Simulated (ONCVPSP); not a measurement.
**rubidium (Rb): ONCV pseudisation with LDA (Perdew-Wang 92), scalar-relativistic reference atom.**

The input file (ONCVPSP 4.0.1):

```
# ATOM AND REFERENCE CONFIGURATION
# atsym  z   nc   nv     iexc    psfile
  Rb 37.00    8    1  -001012      upf
#
#   n    l    f
    1    0    2.00
    2    0    2.00
    2    1    6.00
    3    0    2.00
    3    1    6.00
    3    2   10.00
    4    0    2.00
    4    1    6.00
    5    0    1.00
#
# PSEUDOPOTENTIAL AND OPTIMIZATION
# lmax
    2
#
#   l,   rc,      ep,       ncon, nbas, qcut
    0    3.05    0.00    4    9    2.40
    1    3.05    0.31    4    7    3.30
    2    2.40    0.42    4    7    3.60
#
# LOCAL POTENTIAL
# lloc, lpopt,  rc(5),   dvloc0
    4    5    2.10    2.00
#
# VANDERBILT-KLEINMAN-BYLANDER PROJECTORs
# l, nproj, debl
    0    2    2.60
    1    2    2.20
    2    1    1.60
#
# MODEL CORE CHARGE
# icmod, fcfact, rcfact
    3    2.00    1.60
#
# LOG DERIVATIVE ANALYSIS
# epsh1, epsh2, depsh
   -2.00    5.00    0.02
#
# OUTPUT GRID
# rlmax, drl
    6.00    0.01
#
# TEST CONFIGURATIONS
# ncnf
    2
# nvcnf
#   n    l    f
    1
    5    0    0.50
#
    2
    5    0    0.00
    5    1    1.00
#
```

Command:

```bash
oncvpsp.x < Rb.dat > Rb.out
```

Output (shortened: citation, most of the input echo, consistency checks and plot data are left out):

```
ONCVPSP  (Optimized Norm-Conservinng Vanderbilt PSeudopotential)
scalar-relativistic version 4.0.1

#   n    l    f        energy (Ha)
    1    0    2.00    -5.5161044E+02
    2    0    2.00    -7.3699788E+01
    2    1    6.00    -6.5393256E+01
    3    0    2.00    -1.0914365E+01
    3    1    6.00    -8.2507922E+00
    3    2   10.00    -3.8296441E+00
    4    0    2.00    -1.1748906E+00
    4    1    6.00    -5.8919566E-01
    5    0    1.00    -8.6835824E-02

Reference configufation results
  iterations    25
  all-electron total energy (Ha)   -2.97764604D+03

Begin loop to  construct optimized pseudo wave functions
and semi-local pseudopoentials for all angular momenta

   Wellstate for l =  0  n =  8
     eigenvalue =   2.5132
     asymptotic potential =   3.0132
     half-point radius =  5.6531

Calculating optimized projector #   1

 for l=   0

    Fraction of norm inside rc  0.112798
    Optimizing pswf for qcut=   2.40 a_B^-1,  ecut=   2.88 Ha

optimize: ERROR ps0norm > uunorm, code will stop
```

The run stopped because the continuity conditions at rc already need more norm inside rc than the all-electron wave has, so norm conservation cannot be met.

The run took about 0.51 s on one core of a shared server CPU.
